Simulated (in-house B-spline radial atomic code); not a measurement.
Inner levels of radium as electrons are removed. A shift is the extra binding of the orbital against the neutral atom ([Rn] 7s2). Computed with an all-electron radial atomic-structure program (B-spline basis): non-relativistic Hartree-Fock, average of the configuration, point nuclei.

This level leaves out relativity, spin-orbit splitting included, which matters for heavy ions.

```tsv
ion	configuration	shift of 1s (eV)	radius of 1s (bohr)	Σ<r²> (bohr²)	change of density at nucleus (bohr⁻³)
Ra72+	[Ne] 3s2 3p4	6172.61	0.017183	0.2158	-210.13
Ra73+	[Ne] 3s2 3p3	6396.96	0.017182	0.18624	17.874
Ra74+	[Ne] 3s2 3p2	6623.04	0.01718	0.15712	248.28
Ra75+	[Ne] 3s2 3p1	6850.87	0.017178	0.12843	481.12
Ra76+	[Ne] 3s2	?	?	?	?
Ra77+	[Ne] 3s1	7292.39	0.017176	0.069052	-5894.33
Ra78+	[He] 2s2 2p6	7505.71	0.017175	0.038318	-12607.6
Ra79+	[He] 2s2 2p5	?	?	?	?
Ra80+	[He] 2s2 2p4	8559.43	0.017158	0.029202	-11376
Ra81+	[He] 2s2 2p3	9092.43	0.01715	0.024778	-10750.7
Ra82+	[He] 2s2 2p2	9629.5	0.017141	0.020439	-10119.1
Ra83+	[He] 2s2 2p1	10170.7	0.017133	0.016186	-9481.12
Ra84+	[He] 2s2	10715.9	0.017124	0.012014	-8836.78
Ra85+	[He] 2s1	11183	0.017123	0.0063617	-34465.9
Ra86+	1s2	?	?	?	?
Ra87+	1s1	13144.7	0.017045	0.0003874	-274100
```

Fill in the row of Ra76+.

shift of 1s (eV): 7080.44; radius of 1s (bohr): 0.017176; Σ<r²> (bohr²): 0.10018; change of density at nucleus (bohr⁻³): 716.38.

Fill in the row of Ra79+.

shift of 1s (eV): 8030.52; radius of 1s (bohr): 0.017167; Σ<r²> (bohr²): 0.033715; change of density at nucleus (bohr⁻³): -11995.

Fill in the row of Ra86+.

shift of 1s (eV): 11652.6; radius of 1s (bohr): 0.017118; Σ<r²> (bohr²): 0.00078186; change of density at nucleus (bohr⁻³): -60463.1.

Timing: 17 timed runs behind this needed 0.01 to 0.1 s of wall time each (median 0.04 s), on one thread (processor not recorded).
